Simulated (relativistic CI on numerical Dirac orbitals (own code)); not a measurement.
**What each ingredient does to the levels of Rf87+**

Base calculation: Dirac-Coulomb-Breit CI, KLI orbitals optimised for each configuration, QED by a radiative potential, unscaled Slater integrals.

CI space (outside the closed core [Ne]): 3s2.3p5, 3s2.3p4.3d, 3s.3p6, 3s.3p5.3d, 3s.3p4.3d2, 3p6.3d, 3s2.3p4.4s, 3s2.3p3.3d.4p, 3s2.3p4.4p, 3s.3p4.3d.4s, 3p6.4s, 3s2.3p4.4d, 3s2.3p3.3d.4s, 3s2.3p2.3d2.4s, 3s.3p3.3d2.4s, 3s2.3p2.3d.4s2, 3s2.3p2.3d.4s.4p, 3s2.3p2.3d.4s.4d. Double excitations out of closed p, d and f shells are left out; levels of such configurations are missing from the list, as are those of other unlisted configurations, and high levels can miss mixing partners.

Variants: (1) QED terms removed. Shifts of the energy above 3s2.3p5 2P°_3/2, in eV, for the lowest level and the first level of each name with at least 55 % of one term (blank where a level changes its place among those of its configuration and J or its character, or is not in the variant):

```tsv
Level	Base	Δ(1)
3s2.3p5 2P°_3/2	0.00	0.00
3s2.3p4.3d 4F_9/2	747.52	+3.76
3s2.3p4.3d 2P_1/2	763.57	+3.78
3s2.3p4.3d 2D_5/2	794.58	+3.78
3s2.3p5 2P°_1/2	1944.38	+0.32
3s2.3p4.3d 4D_1/2	2293.60	+6.99
3s2.3p4.3d 2G_7/2	2314.64	+4.82
3s.3p5.3d 4P°_1/2	2645.45	+19.63
3s2.3p4.3d 2G_9/2	2695.17	+4.04
3s.3p5.3d 2P°_1/2	2723.29	+19.59
3s.3p5.3d 2F°_5/2	2724.51	+19.63
3s.3p5.3d 2D°_3/2	2730.66	+19.63
3s.3p5.3d 4F°_9/2	3028.26	+18.87
3s.3p5.3d 4D°_7/2	3059.34	+18.87
3s.3p4.3d2 4F_3/2	3072.08	+24.00
3s.3p5.3d 2P°_3/2	3143.42	+18.87
```

At this charge energies of transitions that change n are usually good to better than 1 %, and those within a shell (Δn = 0) to a few per cent.

Ionisation energy from the two ground configurations alone: base 13186.7 eV; QED terms removed 13190.6 eV. The NIST ASD value (theoretical) is 13190 eV.

LS names give the leading component of a level, which can be under half, so a name can repeat, a term be missing and a line seem to break the LS rules.

Timing: of two timed runs behind this, the shorter took 1.6 s of wall time and the longer 2.1 s, on one thread of Arm Neoverse N1. The hosts were shared, so the times are rough.
